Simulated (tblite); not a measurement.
Parent: `[F:1][CH2:2][CH2:3][SiH2:4][SiH3:5]` with F1–C2–C3–Si4 57°, C2–C3–Si4–Si5 -65°, C2H9FSi2.

The geometries are computed with GFN2-xTB (gas phase). One conformer each, not checked by frequencies here.

```tsv
coordinate of the parent	value
F1–C2	1.380 Å
C2–C3	1.514 Å
C3–Si4	1.917 Å
Si4–Si5	2.312 Å
F1–C2–C3	110.6°
C2–C3–Si4	112.1°
C3–Si4–Si5	111.2°
```

**Question.** How does the shared frame change in `[CH3:1][N:2]([CH3:3])[Si@H:4]([SiH3:5])[CH2:6][CH2:7][F:8]` with C1–N2–Si4–Si5 75°, N2–Si4–C6–C7 -158°, Si4–C6–C7–F8 -56°, C4H14FNSi2? Atoms pair as F1 = F8, C2 = C7, C3 = C6, Si4 = Si4, Si5 = Si5 (parent first).

**Answer.** 
```
    parent    relative  value in the relative  change
     F1–C2       F8–C7                1.380 Å   0.000
     C2–C3       C7–C6                1.512 Å  -0.002
    C3–Si4      C6–Si4                1.915 Å  -0.002
   Si4–Si5     Si4–Si5                2.325 Å  +0.013
  F1–C2–C3    F8–C7–C6                 110.5°    -0.1
 C2–C3–Si4   C7–C6–Si4                 110.3°    -1.8
C3–Si4–Si5  C6–Si4–Si5                 111.5°    +0.3
```

Of the parent's bonds, Si4–Si5 changes most (+0.013 Å). Bonds of the relative outside the shared frame: C1–N2 1.443, N2–C3 1.440, N2–Si4 1.735 Å. Point group C1 → C1.

**Question.** How does the shared frame change in `[O:1]=[C:2]([OH:3])[Si@@H:4]([SiH3:5])[CH2:6][CH2:7][F:8]` with O1–C2–O3–H -1°, O1–C2–Si4–Si5 -103°, C2–Si4–C6–C7 -64°, Si4–C6–C7–F8 -58°, C3H9FO2Si2? Atoms pair as F1 = F8, C2 = C7, C3 = C6, Si4 = Si4, Si5 = Si5 (parent first).

**Answer.** 
```
    parent    relative  value in the relative  change
     F1–C2       F8–C7                1.382 Å  +0.002
     C2–C3       C7–C6                1.518 Å  +0.004
    C3–Si4      C6–Si4                1.918 Å  +0.001
   Si4–Si5     Si4–Si5                2.323 Å  +0.011
  F1–C2–C3    F8–C7–C6                 110.1°    -0.5
 C2–C3–Si4   C7–C6–Si4                 111.6°    -0.5
C3–Si4–Si5  C6–Si4–Si5                 114.4°    +3.2
```

Of the parent's bonds, Si4–Si5 changes most (+0.011 Å). Bonds of the relative outside the shared frame: O1=C2 1.207, C2–O3 1.341, C2–Si4 1.922 Å. Point group C1 → C1.

Cost: 3 timed runs behind this (GFN2-xTB geometry optimisation; inputs of 14 to 22 atoms) took 0.49 to 5.5 s of wall time each, on one thread of AMD EPYC or Arm Neoverse V1. The hosts were shared with other jobs.
